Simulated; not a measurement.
Reactions of CH₇AlGeSi, SMILES `[GeH3][Al]1[CH2][SiH2]1`.

Isolated molecules relaxed with PBE0-D4/def2-TZVP; ΔE leaves out vibrations. CBS: MP2 limit from def2 TZ/QZ plus the TZ coupled-cluster correction, frozen cores. This one scheme is used for every species. DFT in def2-TZVPP. For Ge outer-core shells are correlated without core-valence functions, which leaves a few kJ/mol of doubt a bond. Scalar relativity is left out up to krypton. One conformer a species, not always the lowest.

```tsv
reaction	CCSD(T)/CBS(def2) (kJ/mol)
`[GeH3][Al]1[CH2][SiH2]1` + `[NH2][GeH2][F]` → `[F][GeH2][NH][GeH3]` + `[CH2]1[AlH][SiH2]1`	32
`[GeH3][Al]1[CH2][SiH2]1` + `CNBCl` → `[Cl][Al]1[CH2][SiH2]1` + `CN[BH][GeH3]`	-30
`[GeH3][Al]1[CH2][SiH2]1` + `CCN` → `CC[NH][GeH3]` + `[CH2]1[AlH][SiH2]1`	?
`[GeH3][Al]1[CH2][SiH2]1` + `C=C(N)O` → `C=C(N)[O][GeH3]` + `[CH2]1[AlH][SiH2]1`	19
`[GeH3][Al]1[CH2][SiH2]1` + `CNBF` → `C[N]([GeH3])BF` + `[CH2]1[AlH][SiH2]1`	39
`[GeH3][Al]1[CH2][SiH2]1` + `SB(Cl)Cl` → `Cl[B](Cl)[GeH3]` + `[SH][Al]1[CH2][SiH2]1`	-5
`[GeH3][Al]1[CH2][SiH2]1` + `NCS` → `SC[NH][GeH3]` + `[CH2]1[AlH][SiH2]1`	?
`[GeH3][Al]1[CH2][SiH2]1` + SiH₄ → `[SiH3][Al]1[CH2][SiH2]1` + GeH₄	?
`[GeH3][Al]1[CH2][SiH2]1` + `CSS` → `CS[S][GeH3]` + `[CH2]1[AlH][SiH2]1`	-7
```

Fill in the missing values. (Best estimate.)

Computed: `[GeH3][Al]1[CH2][SiH2]1` + `CCN` → `CC[NH][GeH3]` + `[CH2]1[AlH][SiH2]1`: +40.9 kJ/mol; `[GeH3][Al]1[CH2][SiH2]1` + `NCS` → `SC[NH][GeH3]` + `[CH2]1[AlH][SiH2]1`: +29.5 kJ/mol; `[GeH3][Al]1[CH2][SiH2]1` + SiH₄ → `[SiH3][Al]1[CH2][SiH2]1` + GeH₄: +24.9 kJ/mol.

Largest T1 diagnostic: 0.014, for `[SiH3][Al]1[CH2][SiH2]1`.

Wall times of runs on species here (5 to 13 atoms): PBE0-D4/def2-TZVPP single point (23 runs), 0.45 to 6 s each on 2 to 4 threads; PBE0-D4/def2-TZVP vibrational analysis (19 runs), 9 s to 4.2 min each on 2 to 4 threads, plus one NVIDIA H100 GPU for 2 of the runs. They ran on various AMD EPYC, Arm Neoverse and Intel Xeon processors (where recorded). Some hosts and some GPUs were shared, and the program was a development build.
